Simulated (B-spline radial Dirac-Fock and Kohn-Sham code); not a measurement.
## Diagram lines of Lr⁸³⁺

System: Lr⁸³⁺ in the configuration [Ar] 3d2.

The computed values come from a radial B-spline solver: relaxed Dirac-Fock hole states (ΔSCF) with Breit and QED corrections and a finite nucleus. A line energy is the difference of two single-hole energies; the list is a selection of electric-dipole transitions between resolved j subshells. Correlation energy is missing from these numbers.

```
 line  energy (keV)  wavelength (Å)
 K-M3       148.281        0.083614
 K-M2       146.466        0.084651
 K-L3       130.861        0.094745
 K-L2       124.022        0.099969
L1-M3        25.180         0.49238
L1-M2        23.365         0.53064
L2-M1        22.063         0.56196
L3-M1        15.224         0.81442
```
